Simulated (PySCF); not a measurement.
# Correlation energy of I⁻ (iodine, charge -1)

[Xe], closed-shell 1S. Calculation: PySCF 2.14, in x2c-TZVPPall with one added diffuse shell each of s, p, d, f type (9s7p5d3f, 76 functions); the spin-free X2C one-electron Hamiltonian (Gaussian nucleus). Frozen: [Kr] 4d10; 8 electrons correlated.

```tsv
level	correlation energy (mhartree)
CCSD	-155.11
(T)	-6.18
CCSD(T)	-161.29
```

Diagnostics: T1 = 0.0072, D1 = 0.0105, largest double amplitude 0.042.

Cost of the coupled-cluster step: roughly 0.9 core-seconds, for 8 correlated electrons.

Iterations:

```
CC2 = 0
CCSD nocc = 4, nmo = 53
frozen orbitals [0, 1, 2, 3, 4, 5, 6, 7, 8, 9, 10, 11, 12, 13, 14, 15, 16, 17, 18, 19, 20, 21, 22]
max_cycle = 100
direct = 0
conv_tol = 1e-08
conv_tol_normt = 1e-06
diis_space = 8
diis_start_cycle = 0
Init t2, MP2 energy = -7112.88818919034  E_corr(MP2) -0.141127941379146
Init E_corr(CCSD) = -0.141127941394241
cycle = 1  E_corr(CCSD) = -0.151713190147437  dE = -0.0105852488  norm(t1,t2) = 0.02922
cycle = 2  E_corr(CCSD) = -0.15430751128369  dE = -0.00259432114  norm(t1,t2) = 0.00873028
cycle = 3  E_corr(CCSD) = -0.154991877467329  dE = -0.000684366184  norm(t1,t2) = 0.00346377
cycle = 4  E_corr(CCSD) = -0.155146332298614  dE = -0.000154454831  norm(t1,t2) = 0.00104806
cycle = 5  E_corr(CCSD) = -0.155107351470335  dE = 3.89808283e-05  norm(t1,t2) = 0.000331896
cycle = 6  E_corr(CCSD) = -0.155106661433708  dE = 6.90036627e-07  norm(t1,t2) = 4.28346e-05
cycle = 7  E_corr(CCSD) = -0.155107830698653  dE = -1.16926494e-06  norm(t1,t2) = 7.35749e-06
cycle = 8  E_corr(CCSD) = -0.155107770328315  dE = 6.03703383e-08  norm(t1,t2) = 1.5575e-06
cycle = 9  E_corr(CCSD) = -0.155107749512544  dE = 2.08157706e-08  norm(t1,t2) = 1.92617e-07
cycle = 10  E_corr(CCSD) = -0.155107751140881  dE = -1.6283371e-09  norm(t1,t2) = 5.90432e-08
CCSD converged
E(CCSD) = -7112.902169000102  E_corr = -0.1551077511408811
CCSD(T) correction = -0.00617681179197149
```
